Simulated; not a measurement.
A set of 12 reactions (isomerisation), with CCSD(T)/CBS values in kJ/mol:

| reaction | ΔE |
| --- | --- |
| `B[SiH2]C(B)F` → `B[SiH](B)CF` | 37.3 |
| `B[Si](C)(N)O` → `CB(N)[SiH2]O` | -77.3 |
| `C[CH]1C[NH][GaH]1` → `C=CN[CH2][GaH2]` | 63.4 |
| `FCO[SiH2][SeH]` → `F[SiH2]OC[SeH]` | -92.8 |
| `B[CH]([GaH2])[SiH2]F` → `F[CH]([GaH2])B[SiH3]` | 264.0 |
| `B[CH](O)[GeH3]` → `[BH2][GeH2][O]C` | -14.5 |
| `FCO[SiH2][SeH]` → `OC(F)([SiH3])[SeH]` | 229.7 |
| `[F][AlH][CH2][SiH2]S` → `F[CH](S)[AlH][SiH3]` | 430.4 |
| `C[SiH]1C=C1` → `C#CC[SiH3]` | 28.9 |
| `BC(C)O[SiH3]` → `BOC[SiH2]C` | -86.9 |
| `CC=C=CC` → `C=CC1CC1` | -12.1 |
| `O[CH2][SnH2][SH]` → `C[O][SnH2][SH]` | -41.1 |

Program: an electronic-structure code. Geometries: PBE0-D4/def2-TZVP. ΔE: electronic, gas phase. CCSD(T)/CBS is the MP2 limit (def2-TZVPP, def2-QZVPP) plus CCSD(T) − MP2 in def2-TZVPP, frozen cores. DFT in def2-TZVPP. B3LYP here is the variant with VWN-RPA as its local correlation; programs differ in this. def2 core potentials past Kr. For Ga, Ge, Se, Sn outer-core shells are correlated without core-valence functions, which leaves a few kJ/mol of doubt a bond. Scalar relativity is left out up to krypton. One conformer a species, not always the lowest. Close contacts that the SMILES don't draw, and that count in the energies: F···B 1.87 Å in `B[SiH2]C(B)F`; S···Al 2.56 Å in `[F][AlH][CH2][SiH2]S`; Al···S 2.55 Å in `F[CH](S)[AlH][SiH3]`.

**Question.** Give the mean, mean absolute and largest difference (level minus CCSD(T)/CBS, kJ/mol) for: r2SCAN-D4, PBE0-D4, ωB97M-V, B2PLYP, PBE, r2SCAN, PBE0, B3LYP, CCSD/def2-TZVPP, CCSD(T)/def2-TZVPP, HF/def2-QZVPP, SCS-MP2/def2-QZVPP, HF/CBS(def2), CCSD/CBS(def2). (Estimate.)

**Answer.** The calculation gave: 
| level | mean | mean absolute | largest |
| --- | --- | --- | --- |
| r2SCAN-D4 | -2.1 | 10.9 | -28.4 |
| PBE0-D4 | -2.8 | 13.1 | -32.0 |
| ωB97M-V | 0.4 | 6.3 | 13.8 |
| B2PLYP | -2.1 | 4.3 | -9.5 |
| PBE | -7.0 | 20.3 | -54.6 |
| r2SCAN | -2.2 | 10.8 | -28.1 |
| PBE0 | -3.1 | 12.6 | -30.6 |
| B3LYP | -4.5 | 8.3 | -23.1 |
| CCSD/def2-TZVPP | -1.3 | 3.5 | -8.3 |
| CCSD(T)/def2-TZVPP | -2.1 | 2.7 | -7.2 |
| HF/def2-QZVPP | -0.3 | 23.2 | 60.8 |
| SCS-MP2/def2-QZVPP | 1.1 | 7.0 | 19.3 |
| HF/CBS(def2) | -0.2 | 23.2 | 61.2 |
| CCSD/CBS(def2) | 0.8 | 4.3 | 12.1 |

The largest T1 diagnostic in the set is 0.015, for `C=CN[CH2][GaH2]` (customary mark 0.02).

CCSD(T)/CBS is a level of theory with its own doubt, and the functionals carry their triple-zeta basis error, so these figures describe this set and don't rank the functionals.

Wall-clock times of runs on species here (10 to 14 atoms): PBE0-D4/def2-TZVPP single point (23 runs), 1.8 to 5.5 s each on 2 to 4 threads, plus one NVIDIA H100 GPU for 2 of the runs; B97M-V/def2-TZVPP single point (12 runs), 6.5 to 17 s each on 2 to 4 threads; PBE0-D4/def2-TZVP relaxation (23 runs), 13 s to 2.7 min each on 2 to 4 threads, plus one NVIDIA H100 GPU for 3 of the runs; PBE0-D4/def2-TZVP vibrational analysis (12 runs), 1.9 to 4 min each on 2 to 4 threads. They ran on various AMD EPYC, Arm Neoverse and Intel Xeon processors (where recorded). Some hosts and some GPUs were shared, so the times are rough. The program was a development build.
